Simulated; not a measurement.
Species: Os4+. Configuration: [Xe] 4f14 5d4. Method: scalar-relativistic Kohn-Sham, PW91, spin-unpolarised, spherical densities, point nucleus; computed with a radial shooting solver on a logarithmic mesh with Libxc functionals.

X-ray form factor f0, the Fourier transform of the density (f0(0) = 72):

| sin(theta)/lambda (1/angstrom) | f0 (electrons) |
|---|---|
| 0.05 | 71.406 |
| 0.1 | 69.710 |
| 0.15 | 67.147 |
| 0.2 | 64.018 |
| 0.25 | 60.613 |
| 0.3 | 57.163 |
| 0.4 | 50.668 |
| 0.5 | 45.048 |
| 0.6 | 40.276 |
| 0.8 | 32.603 |
| 1 | 26.712 |
| 1.25 | 21.411 |
| 1.5 | 17.989 |
| 2 | 14.173 |

Cost: the calculation behind this needed 0.2 s of wall time on one thread (processor not recorded).
